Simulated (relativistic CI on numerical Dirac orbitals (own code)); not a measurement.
**Electric-dipole lines of Md10+**

These numbers are calculated, not measured: Dirac-Coulomb-Breit CI, KLI orbitals optimised for each configuration, model QED, unscaled Slater integrals (own radial code, finite nucleus).

CI space (outside the closed core [Xe] 4f14 5d10 6p6): 5f⁵6s², 5f⁷, 5f⁶6s, 5f⁴6s²7s, 5f⁴6s²7p, 5f³6s²7s², 5f⁴6s²8s, 5f³6s²7s7p, 5f⁵7s². Levels of other configurations are missing.

```
λ vac (nm)                Lower              Upper   A (s⁻¹)        gf  Branching (%)
    29.382   5f⁵6s² ⁶F°5/2 [12]  5f⁶6s ⁸F3/2 [200]  4.00e+00  2.07e-10            n/a
    29.765   5f⁵6s² ⁴F°3/2 [15]  5f⁶6s ⁸F3/2 [200]  5.21e-01  2.77e-11            n/a
    29.959   5f⁵6s² ⁴P°5/2 [19]  5f⁶6s ⁸F3/2 [200]  8.21e-01  4.42e-11            n/a
    30.361   5f⁵6s² ⁴F°3/2 [15]  5f⁶6s ⁸F1/2 [199]  4.34e+00  1.20e-10            n/a
    30.381   5f⁵6s² ²P°1/2 [21]  5f⁶6s ⁸F3/2 [200]  1.36e-01  7.54e-12            n/a
    31.227   5f⁵6s² ⁶P°3/2 [23]  5f⁶6s ⁸F1/2 [199]  1.48e+01  4.33e-10            n/a
    31.276   5f⁵6s² ⁴F°5/2 [30]  5f⁶6s ⁸F3/2 [200]  3.13e-01  1.83e-11            n/a
    32.528   5f⁵6s² ⁴D°3/2 [38]  5f⁶6s ⁸F1/2 [199]  1.20e+00  3.81e-11            n/a
    32.711   5f⁵6s² ⁴G°5/2 [52]  5f⁶6s ⁸F3/2 [200]  9.32e-01  5.98e-11            n/a
    32.716   5f⁵6s² ⁴D°3/2 [53]  5f⁶6s ⁸F3/2 [200]  4.80e-01  3.08e-11            n/a
    33.439   5f⁵6s² ⁴D°3/2 [53]  5f⁶6s ⁸F1/2 [199]  5.15e-01  1.73e-11            n/a
    33.748   5f⁵6s² ⁴P°1/2 [56]  5f⁶6s ⁸F1/2 [199]  3.20e-01  1.09e-11            n/a
    33.863   5f⁵6s² ²F°5/2 [70]  5f⁶6s ⁸F3/2 [200]  1.54e-01  1.06e-11            n/a
    34.457   5f⁵6s² ⁴P°1/2 [78]  5f⁶6s ⁸F3/2 [200]  2.21e-01  1.58e-11            n/a
    34.959   5f⁵6s² ⁴G°5/2 [83]  5f⁶6s ⁸F3/2 [200]  5.02e-02  3.68e-12            n/a
    35.791   5f⁵6s² ²D°3/2 [84]  5f⁶6s ⁸F1/2 [199]  3.84e-02  1.47e-12            n/a
    37.203  5f⁵6s² ⁴F°5/2 [118]  5f⁶6s ⁸F3/2 [200]  2.64e-01  2.19e-11            n/a
    37.988  5f⁵6s² ²P°1/2 [127]  5f⁶6s ⁸F3/2 [200]  1.24e-02  1.07e-12            n/a
    39.790  5f⁵6s² ⁴D°3/2 [137]  5f⁶6s ⁸F1/2 [199]  3.16e+00  1.50e-10            n/a
    39.837  5f⁵6s² ⁴D°1/2 [148]  5f⁶6s ⁸F3/2 [200]  6.65e-03  6.33e-13            n/a
    40.295  5f⁵6s² ⁴P°5/2 [152]  5f⁶6s ⁸F3/2 [200]  2.38e-01  2.32e-11            n/a
    40.354  5f⁵6s² ⁴D°3/2 [143]  5f⁶6s ⁸F1/2 [199]  1.13e+00  5.54e-11            n/a
    40.913  5f⁵6s² ⁴D°1/2 [148]  5f⁶6s ⁸F1/2 [199]  6.30e-01  3.16e-11            n/a
    42.404  5f⁵6s² ⁴G°5/2 [165]  5f⁶6s ⁸F3/2 [200]  3.76e-02  4.05e-12            n/a
    43.030  5f⁵6s² ²P°3/2 [160]  5f⁶6s ⁸F1/2 [199]  7.04e-02  3.91e-12            n/a
    43.108  5f⁵6s² ²F°5/2 [168]  5f⁶6s ⁸F3/2 [200]  4.91e-03  5.47e-13            n/a
    48.054  5f⁵6s² ²D°3/2 [183]  5f⁶6s ⁸F1/2 [199]  2.36e-02  1.63e-12            n/a
    48.836  5f⁵6s² ²D°5/2 [186]  5f⁶6s ⁸F3/2 [200]  1.34e-02  1.92e-12            n/a
    50.840  5f⁵6s² ²P°3/2 [190]  5f⁶6s ⁸F3/2 [200]  5.14e-03  7.97e-13            n/a
    52.606  5f⁵6s² ²P°3/2 [190]  5f⁶6s ⁸F1/2 [199]  3.09e-01  2.56e-11            n/a
```

Terms are leading LS components. Brackets give the number of a level in order of energy, since labels repeat. The list gives strong lines, with weight on those to low levels, without lines whose two gauges differ by over a factor of 2.5, among the lowest 200 of 2843 levels, so that lines to higher ones, which can be the strongest, are missing. Levels whose partners in the same complex of configurations lie outside the list can be far off, and so can their lines. Rates are taken at the computed energies, electric ones in the length gauge.

At this charge energies of transitions that change n are usually good to better than 1 %, and those within a shell (Δn = 0) to a few per cent. Terms inside the open d or f shell come out 10 to 20 % too wide with unscaled integrals. Levels and lines within the n = 5 or 6 shells can be off by up to 10 % or somewhat more, and those that change n by about 2 %, since core polarisation is missing.

LS names give the leading component of a level, which can be under half, so a name can repeat, a term be missing and a line seem to break the LS rules.

Time and hardware: the calculation behind this needed 2.1 s (wall time) on one thread (processor not recorded).
